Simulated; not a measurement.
Consider the ligand exchange at the Si–O bond: `[NH2][GaH][O][SiH2]O` + `[CH3][AlH][OH]` → `[CH3][AlH][O][SiH2]O` + `[NH2][GaH][OH]`.

Isolated molecules relaxed with PBE0-D4/def2-TZVP; ΔE leaves out vibrations. CBS: MP2 limit from def2 TZ/QZ plus the TZ coupled-cluster correction, frozen cores. Functionals use def2-TZVPP. For Ga outer-core shells are correlated without core-valence functions, which leaves a few kJ/mol of doubt a bond. Scalar relativity is left out up to krypton. Each species was taken in one conformer, which may not be the lowest.

`[NH2][GaH][O][SiH2]O`:

Cartesian coordinates in Å:
```
N -1.182 -1.521 -0.546
Ga 0.373 -1.656 0.358
O 1.150 -0.071 0.687
Si 0.671 1.466 0.517
O -0.462 1.651 -0.675
H -1.574 -0.620 -0.767
H -1.792 -2.287 -0.767
H 1.094 -2.939 0.823
H 1.861 2.296 0.194
H -0.005 1.941 1.748
H -0.133 1.740 -1.571
```

`[CH3][AlH][OH]`:

Cartesian coordinates in Å:
```
C -0.285 0.102 -1.231
Al -0.163 0.050 0.706
O 1.317 -0.433 1.389
H -1.035 -0.608 -1.595
H 0.668 -0.142 -1.706
H -0.598 1.091 -1.581
H -1.356 0.427 1.685
H 1.453 -0.487 2.333
```

`[CH3][AlH][O][SiH2]O`:

Cartesian coordinates in Å:
```
C 1.508 2.065 -0.569
Al 0.553 0.446 -1.051
O -0.169 -0.490 0.155
Si -1.048 -1.383 1.176
O -2.396 -2.007 0.475
H 1.293 2.387 0.453
H 2.590 1.909 -0.644
H 1.266 2.888 -1.248
H 0.425 -0.092 -2.535
H -1.561 -0.541 2.281
H -0.181 -2.480 1.682
H -2.280 -2.701 -0.175
```

`[NH2][GaH][OH]`:

```xyz
7

N    -1.090   -0.046    0.527
Ga    0.226    0.220   -0.692
O     1.901   -0.176   -0.206
H    -0.949   -0.400    1.458
H    -2.059    0.147    0.343
H    -0.016    0.766   -2.118
H     1.988   -0.510    0.688
```

```
        level  ΔE (kcal/mol)
         PBE0            0.1
HF/def2-QZVPP           -1.6
```

What does CCSD(T)/CBS give? (An estimate is asked.)

The calculation gave: +0.4 kcal/mol. The listed levels differ from it by -0.3, -2.0 kcal/mol.

Largest T1 diagnostic among the species: 0.014.

In def2-TZVPP, CCSD(T) changes the Hartree–Fock value by +2.1 kcal/mol (the triples alone add +0.4 kcal/mol) and MP2 changes it by +2.1 kcal/mol. The D4 term adds +1.3 kcal/mol with B3LYP and +0.7 kcal/mol with PBE0; it sums over pairs of atoms, weighted by their polarisabilities, and B3LYP, whose exchange is more repulsive, gets the larger term.

B3LYP here is the variant with VWN-RPA as its local correlation; programs differ in this.

CCSD(T)/CBS has its own doubt, a few kJ/mol and more with outer-core shells, so smaller differences from it don't rank the levels.

Wall-clock times of runs on species here (7 to 12 atoms): PBE0-D4/def2-TZVPP single point (4 runs), 1.8 to 3.8 s each; MP2/def2-QZVPP single point (4 runs), 12 to 30 s each; PBE0-D4/def2-TZVP relaxation (4 runs), 12 s to 2.5 min each; PBE0-D4/def2-TZVP vibrational analysis (3 runs), 56 s to 2.3 min each; CCSD(T)/def2-TZVPP single point (4 runs), 26 s to 5.2 min each. They ran on 2 to 4 threads of Arm Neoverse V2 (where recorded). Some hosts were shared, so the times are rough. The program was a development build.
